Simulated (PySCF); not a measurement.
C4H2F4P (charge +1).
Atom-mapped SMILES: `[F:1][C:2]1=[CH:3][P@H+:4]1[C:5]([F:6])=[C:7]([F:8])[F:9]`

Cartesian coordinates in Å at the GFN2-xTB level; atoms count from 1:
```xyz
11
C4H2F4P angstrom
F     -2.553    0.722    1.274
C     -1.945    0.206    0.276
C     -1.998   -0.082   -1.025
P     -0.441   -0.584   -0.293
C      0.990    0.466   -0.639
F      0.657    1.713   -0.954
C      2.255    0.024   -0.561
F      3.336    0.691   -0.778
F      2.469   -1.233   -0.235
H     -2.615   -0.005   -1.902
H     -0.151   -1.914   -0.068
```

Definitions: NICS(0) = −σiso at the ring centroid; NICS(1) = −σiso and NICS(1)zz = −σzz at ±1 Å along the ring normal z. Level: GIAO PBE0/pcSseg-1 (PySCF, non-relativistic, gas phase) on the GFN2-xTB geometry, one conformer.

Ring bond lengths (Å), with Mayer bond orders in brackets: C2–C3 1.333 (1.51), C3–P4 1.793 (1.02), P4–C2 1.792 (1.07).

Task: What do the NICS probes read (ppm)?

Result: 
| ring | type | NICS(0) | NICS(1), two faces | NICS(1)zz, two faces | rms pucker (Å) | centre to ring atoms, mean (Å) |
| --- | --- | --- | --- | --- | --- | --- |
| C2–C3–P4 | 3-membered ring with P; formal bonds 1 double, 2 single | -24.7 | -8.2 / -8.5 | -11.6 / -13.2 | 0.00 | 0.95 |

Task: What do they say, and how far can they be read as aromaticity?

Result: 
- C2–C3–P4: mean NICS(1)zz -12.4 ppm, shielded. P4 has four or more neighbours, and the NICS criterion for π rings isn't applied. NICS(0) lies 16 ppm below the mean NICS(1).

Task: What are the shieldings of the ring atoms and their hydrogens in the same run (means over atoms taken as equivalent)?

Result: 
| atoms | environment | σ isotropic (ppm) | principal values of the symmetric part, first atom (ppm) |
| --- | --- | --- | --- |
| C2 | vinylic C–F carbon | 28.6 | -90.7, 80.8, 95.8 |
| C3 | alkene CH carbon | 90.8 | -14.8, 112.2, 174.9 |
| P4 | phosphonium phosphorus | 451.8 | 299.1, 345.3, 711.1 |
| H10 | vinylic hydrogen | 24.60 | 21.6, 22.4, 29.8 |
| H11 | P–H hydrogen | 24.63 | 18.6, 22.8, 32.5 |

On one thread of an Arm Neoverse V2, no GPU, shared host, this took 20 s wall. This is the whole shielding run at PBE0/pcSseg-1, SCF included.
